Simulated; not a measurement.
A set of 12 reactions (ligand exchange), with CCSD(T)/CBS values in kJ/mol:

```
                                                                   reaction      ΔE
                   `[NH2][Sc]([OH])[F]` + NH₃ → `[NH2][Sc]([NH2])[F]` + H₂O    73.3
                            `P[SiH2]Cl` + `C=CNC` → `C=CN(C)[SiH2]Cl` + PH₃   -55.2
                                            `OBBS` + `BCS` → `BCSBO` + `BS`  -128.3
`[AlH2]/[CH]=C/Cl` + `[F][Al]([F])[SH]` → `[F][Al]([F])[S][AlH2]` + `C=CCl`  -129.1
                `[F][SnH]([F])[F]` + `N=C=O` → `O=C=[N][SnH]([F])[F]` + H–F     1.5
                       `O=C=N[SiH2]Cl` + `N=C=O` → `O=C=N[SiH2]N=C=O` + HCl     4.1
                            `C[S][Ge][NH2]` + HBr → `[NH2][Ge][Br]` + CH₃SH   -40.6
                                  `N[SiH](F)CO` + H₂S → `OC[SiH](F)S` + NH₃     3.8
            `[AlH2][O]/C=N\[SiH3]` + `N#CO` → `N#CO[SiH3]` + `N=C[O][AlH2]`   -47.4
                           `NB(N)F` + `[OH][GeH3]` → `NB(F)[O][GeH3]` + NH₃   -42.7
                 `[CH3][InH][Cl]` + `O[SiH3]` → `[CH3][InH][O][SiH3]` + HCl    67.2
`O[SiH2]S[SiH2]Cl` + `N[SiH2][SiH3]` → `O[SiH2]N[SiH2][SiH3]` + `S[SiH2]Cl`    -2.7
```

Program: an electronic-structure code. Geometries: PBE0-D4/def2-TZVP. ΔE: electronic, gas phase. CCSD(T)/CBS is the MP2 limit (def2-TZVPP, def2-QZVPP) plus CCSD(T) − MP2 in def2-TZVPP, frozen cores. This one scheme is used for every species. Double bonds are as drawn, so ΔE can hold a change between cis and trans. DFT in def2-TZVPP. B3LYP here is the variant with VWN-RPA as its local correlation; programs differ in this. Elements past krypton have def2 core potentials. For Br, Ge, In, Sc, Sn outer-core shells are correlated without core-valence functions, which leaves a few kJ/mol of doubt a bond. Scalar relativity is left out up to krypton. Each species was taken in one conformer, which may not be the lowest. Close contacts that the SMILES don't draw, and that count in the energies: S···B 2.14 Å in `BCSBO`; Al···F 1.99 Å in `[F][Al]([F])[S][AlH2]`.

**Question.** Give the mean, mean absolute and largest difference (level minus CCSD(T)/CBS, kJ/mol) for: PBE-D4, PBE0-D4, B3LYP-D4, ωB97X-V, ωB97M-V, B2PLYP, PBE, r2SCAN, B3LYP, MP2/def2-TZVPP, CCSD(T)/def2-TZVPP, MP2/def2-QZVPP, SCS-MP2/def2-QZVPP, CCSD/CBS(def2). (Estimate.)

**Answer.** The program gave:
| level | mean | mean absolute | largest |
| --- | --- | --- | --- |
| PBE-D4 | 4.4 | 8.5 | 17.3 |
| PBE0-D4 | 3.2 | 5.7 | 13.6 |
| B3LYP-D4 | 3.1 | 4.1 | 11.7 |
| ωB97X-V | 2.9 | 3.8 | 10.0 |
| ωB97M-V | 1.7 | 2.9 | 8.6 |
| B2PLYP | 2.5 | 3.9 | 9.4 |
| PBE | 6.0 | 9.1 | 23.0 |
| r2SCAN | 2.9 | 6.0 | 16.3 |
| B3LYP | 5.5 | 7.4 | 17.3 |
| MP2/def2-TZVPP | -2.0 | 3.7 | -14.7 |
| CCSD(T)/def2-TZVPP | -0.8 | 2.3 | 3.9 |
| MP2/def2-QZVPP | -1.6 | 3.0 | -13.9 |
| SCS-MP2/def2-QZVPP | -0.4 | 1.9 | -5.4 |
| CCSD/CBS(def2) | 0.9 | 2.4 | 9.9 |

The largest T1 diagnostic in the set is 0.018, for `N=C=O` (customary mark 0.02).

CCSD(T)/CBS is a level of theory with its own doubt, and the functionals carry their triple-zeta basis error, so these figures describe this set and don't rank the functionals.

Wall-clock times of runs on species here (2 to 14 atoms): PBE-D4/def2-TZVPP single point (44 runs), 0.2 to 6.5 s each on 2 to 4 threads, plus one NVIDIA H100 GPU for one of the runs; B3LYP-D4/def2-TZVPP single point (44 runs), 0.25 to 14 s each on 2 to 4 threads, plus one NVIDIA H100 GPU for one of the runs; wB97X-V/def2-TZVPP single point (44 runs), 0.4 to 22 s each on 2 to 4 threads, plus one NVIDIA H100 GPU for one of the runs; CCSD(T)/def2-TZVPP single point (44 runs), 0.25 s to 6.3 min each on 2 to 4 threads, plus one NVIDIA H100 GPU for 9 of the runs; CCSD(T)/def2-QZVPP single point (17 runs), 0.75 to 41 s each on 2 to 4 threads, plus one NVIDIA H100 GPU for 5 of the runs; PBE0-D4/def2-TZVP vibrational analysis (36 runs), 0.8 s to 4.2 min each on 2 to 4 threads, plus one NVIDIA H100 GPU for 3 of the runs. They ran on various AMD EPYC, Arm Neoverse and Intel Xeon processors (where recorded). Some hosts and some GPUs were shared, so the times are rough. The program was a development build.
